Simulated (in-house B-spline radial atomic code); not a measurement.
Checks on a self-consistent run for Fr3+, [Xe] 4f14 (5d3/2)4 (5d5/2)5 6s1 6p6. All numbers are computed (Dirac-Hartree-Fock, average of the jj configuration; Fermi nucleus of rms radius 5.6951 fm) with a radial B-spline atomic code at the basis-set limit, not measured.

| orbital | q | ε (Eh) | <1/r> | <r²> | small-component weight |
| --- | --- | --- | --- | --- | --- |
| 1s1/2 | 2 | -3743.82613 | 111.259 | 0.000305666 | 0.11186 |
| 2s1/2 | 2 | -691.85866 | 27.8218 | 0.0045421 | 0.026103 |
| 2p1/2 | 2 | -664.85478 | 27.7311 | 0.00317341 | 0.026179 |
| 2p3/2 | 4 | -557.80144 | 21.3535 | 0.00434263 | 0.022617 |
| 3s1/2 | 2 | -174.56337 | 10.1851 | 0.0293171 | 0.0088967 |
| 3p1/2 | 2 | -162.37631 | 10.0813 | 0.0265507 | 0.0088328 |
| 3p3/2 | 4 | -137.80441 | 8.41085 | 0.0327253 | 0.0078056 |
| 3d3/2 | 4 | -118.29331 | 8.29275 | 0.0248264 | 0.0076605 |
| 3d5/2 | 6 | -113.21061 | 7.93615 | 0.0264903 | 0.0073907 |
| 4s1/2 | 2 | -44.84341 | 4.33386 | 0.138138 | 0.0031225 |
| 4p1/2 | 2 | -39.42088 | 4.22353 | 0.139088 | 0.0030255 |
| 4p3/2 | 4 | -33.11819 | 3.6693 | 0.167003 | 0.00266 |
| 4d3/2 | 4 | -24.34704 | 3.47631 | 0.169814 | 0.0024459 |
| 4d5/2 | 6 | -23.15360 | 3.34917 | 0.179616 | 0.0023428 |
| 4f5/2 | 6 | -11.63783 | 3.04603 | 0.182256 | 0.0019838 |
| 4f7/2 | 8 | -11.34623 | 2.99997 | 0.187117 | 0.001944 |
| 5s1/2 | 2 | -10.51261 | 1.8485 | 0.634829 | 0.00089889 |
| 5p1/2 | 2 | -8.45030 | 1.7416 | 0.700942 | 0.00081996 |
| 5p3/2 | 4 | -7.03921 | 1.54802 | 0.839006 | 0.00070692 |
| 5d3/2 | 4 | -3.93027 | 1.31785 | 1.12945 | 0.00053358 |
| 5d5/2 | 5 | -3.72350 | 1.27559 | 1.19638 | 0.00050877 |
| 6s1/2 | 1 | -2.47580 | 0.769548 | 3.22291 | 0.00020698 |
| 6p1/2 | 2 | -1.76495 | 0.684799 | 4.00135 | 0.00016734 |
| 6p3/2 | 4 | -1.52487 | 0.607551 | 4.88612 | 0.00013526 |

Electron-electron repulsion V_ee = 8683.0738 hartree.

Task: What total energy follows from the eigenvalues?

Result: The eigenvalues count the repulsion twice, so E = Σqε - V_ee = -15620.253 - 8683.074 = -24303.327 hartree; the run printed -24303.327.

Task: Does the Dirac virial theorem hold?

Result: For a point nucleus E = -2c²Σq·w, with w the small-component weight. Here Σq·w = 0.64667 and c = 137.0360, so the ratio E/(-2c²Σq·w) is 1.000647; the finite nucleus accounts for the departure from 1.

Task: What diamagnetic shielding (Lamb formula) and susceptibility (Langevin formula) do the radii give?

Result: σ = (α²/3)Σq<1/r> = 711.661/(3·137.036²) = 12632 ppm, and χ = -0.79199×10⁻⁶·Σq<r²> = -42.29×10⁻⁶ cm³/mol with Σq<r²> = 53.401 bohr². Both are non-relativistic formulas without the paramagnetism of open shells; for so heavy an element the full relativistic shielding is larger by tens of per cent and can be twice as large.

Timing: the run behind this took 1.6 s of wall time on one thread (processor not recorded).
